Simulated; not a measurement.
An input meant for C14H24HfO6 (charge 0, singlet; atoms displaced at random, 0.03 Å in each coordinate).

```yaml
crystal:
  periodic: [false, false, false]
  atoms:
    - {symbol: Hf, position_ang: [0.523483, -0.028726, 0.590059]}
    - {symbol: O, position_ang: [0.119927, -0.477377, 2.475363]}
    - {symbol: C, position_ang: [-0.142562, -0.834293, 3.563686]}
    - {symbol: C, position_ang: [-0.176294, 0.180110, 4.614541]}
    - {symbol: H, position_ang: [-1.214304, -1.323755, 3.512783]}
    - {symbol: H, position_ang: [0.459631, -1.707973, 3.883173]}
    - {symbol: H, position_ang: [-0.613017, -0.389686, 5.665774]}
    - {symbol: H, position_ang: [0.773826, 0.645586, 4.842785]}
    - {symbol: H, position_ang: [-0.896710, 1.187722, 4.495957]}
    - {symbol: O, position_ang: [2.457548, 0.356526, 0.353401]}
    - {symbol: C, position_ang: [3.697318, 0.871868, -0.200063]}
    - {symbol: C, position_ang: [4.618275, -0.195045, -0.019764]}
    - {symbol: H, position_ang: [3.663070, 1.334139, -1.223456]}
    - {symbol: H, position_ang: [3.843229, 1.674561, 0.458531]}
    - {symbol: H, position_ang: [5.647442, 0.138754, -0.409913]}
    - {symbol: H, position_ang: [4.848267, -0.580149, 0.970105]}
    - {symbol: H, position_ang: [4.171494, -0.982514, -0.750740]}
    - {symbol: O, position_ang: [-1.571201, -0.102484, 0.056942]}
    - {symbol: C, position_ang: [-2.501842, 0.471571, -0.036141]}
    - {symbol: C, position_ang: [-3.928727, -0.014386, -0.278768]}
    - {symbol: C, position_ang: [-2.484927, 2.063731, 0.027470]}
    - {symbol: C, position_ang: [-1.284579, 2.384479, 0.340890]}
    - {symbol: C, position_ang: [-1.343381, 4.174652, 0.281327]}
    - {symbol: O, position_ang: [-0.243081, 2.081901, 0.351850]}
    - {symbol: H, position_ang: [-4.703342, 0.763604, -0.701665]}
    - {symbol: H, position_ang: [-3.963471, -0.836758, -1.307801]}
    - {symbol: H, position_ang: [-4.207035, -0.690709, 0.450295]}
    - {symbol: H, position_ang: [-3.535801, 2.678067, -0.241974]}
    - {symbol: H, position_ang: [-2.122779, 4.525600, 0.159541]}
    - {symbol: H, position_ang: [-0.565469, 4.504426, -0.311799]}
    - {symbol: H, position_ang: [-1.086399, 4.330509, 1.313663]}
    - {symbol: O, position_ang: [0.559632, -1.904004, -0.127495]}
    - {symbol: C, position_ang: [0.467134, -2.747867, -1.260265]}
    - {symbol: C, position_ang: [0.389457, -4.017578, -1.166436]}
    - {symbol: C, position_ang: [0.053188, -1.974895, -2.495489]}
    - {symbol: C, position_ang: [-0.068269, -0.742571, -2.651623]}
    - {symbol: C, position_ang: [-0.340600, 0.065177, -3.848113]}
    - {symbol: O, position_ang: [0.044900, 0.114015, -1.683231]}
    - {symbol: H, position_ang: [0.172330, -4.658745, -2.332140]}
    - {symbol: H, position_ang: [1.624717, -4.415001, -0.721850]}
    - {symbol: H, position_ang: [-0.380932, -4.455403, -0.495636]}
    - {symbol: H, position_ang: [-0.127547, -2.502829, -3.472754]}
    - {symbol: H, position_ang: [-0.420809, -0.696279, -4.753715]}
    - {symbol: H, position_ang: [0.514109, 0.514332, -4.203667]}
    - {symbol: H, position_ang: [-1.132032, 0.833238, -3.956793]}
basis:
  gaussian: {orbitals: def2-SVPD, fitting: {mean_field: def2-universal-jkfit}}
hamiltonian: {xc: {name: r2SCANh}, dispersion: d4, pseudopotentials: {relativity: none}}
scf: {lower_state_search: off}
relax: {f_tol: 0.001, max_steps: 3}
```

```sh
$ dft run in.yaml --threads 2 --pin off --events-out ev --progress --plain --max-ram 32768MiB --backend cuda --devices 0, --max-vram 18GiB
```

(1) Predict how the program answers.

## Answers

(1) The SCF steps converged, but the relaxation ran out of steps. The relaxation is allowed too few steps for its threshold.
```
Functional definition: r2SCANh
2171 factors; integrals over basis functions are off by at most 3.5e-1 eV
mean field evaluation 1: about -28409.8779 eV, gradient 1.5e2 eV
mean field evaluation 2: about -28143.2142 eV, gradient 3.3e2 eV
mean field evaluation 4: about -28454.2580 eV, gradient 2.9e1 eV
mean field evaluation 8: about -28456.1271 eV, gradient 7.8e-1 eV
mean field evaluation 16: about -28456.1531 eV, gradient 1.5e-3 eV
mean field -28456.15307580 eV, -1045.7443372623 hartree, gradient 4.4e-6 eV, S^2 0.000000; 0 other end points of the search recorded, 0 dependent functions left out
reference -28456.15310783 eV, -1045.7443384395 hartree; 84, 84 occupied and 561, 561 virtual orbitals, 2171 factors
relax step   1: F+E_penalty+E_count = -28456.59429166 eV  Δ(F+E_penalty+E_count) = +0.000e0 eV  max|allowed force component| = 1.958e1 eV/Å  Δτ_max = 0.0000 Å  (21 SCF iters, accepted)
2171 factors; integrals over basis functions are off by at most 2.8e-1 eV
mean field evaluation 32: about -28470.2271 eV, gradient 2.8e-6 eV
mean field -28470.22713532 eV, -1046.2615494099 hartree, gradient 2.8e-6 eV, S^2 0.000000; 0 other end points of the search recorded, 0 dependent functions left out
reference -28470.22716598 eV, -1046.2615505368 hartree; 84, 84 occupied and 561, 561 virtual orbitals, 2171 factors
relax step   2: F+E_penalty+E_count = -28470.66058856 eV  Δ(F+E_penalty+E_count) = -1.407e1 eV  max|allowed force component| = 6.196e0 eV/Å  Δτ_max = 0.1924 Å  (28 SCF iters, accepted)
2171 factors; integrals over basis functions are off by at most 2.6e-1 eV
mean field -28471.87747624 eV, -1046.3221983200 hartree, gradient 1.9e-6 eV, S^2 0.000000; 0 other end points of the search recorded, 0 dependent functions left out
reference -28471.87750647 eV, -1046.3221994310 hartree; 84, 84 occupied and 561, 561 virtual orbitals, 2171 factors
relax step   3: F+E_penalty+E_count = -28472.31290401 eV  Δ(F+E_penalty+E_count) = -1.652e0 eV  max|allowed force component| = 3.655e0 eV/Å  Δτ_max = 0.2000 Å  (25 SCF iters, accepted)
Error: geometry relaxation did not converge after 3 steps: max|allowed force component| = 3.65e0 eV/Å (threshold 1.0e-3). Raise `relax.max_steps` over both its present limit and 3, loosen `relax.f_tol`, or start from a geometry closer to equilibrium. Where this run's directory can be resumed (`checkpoint.write`), a resume goes on for up to `relax.max_steps` more
```

The run behind this (45 atoms in its input) lasted 55 s of wall time on one NVIDIA H100 GPU, with 2 threads of AMD EPYC 7R13. The host and GPU were shared with other jobs. The program was a development build.
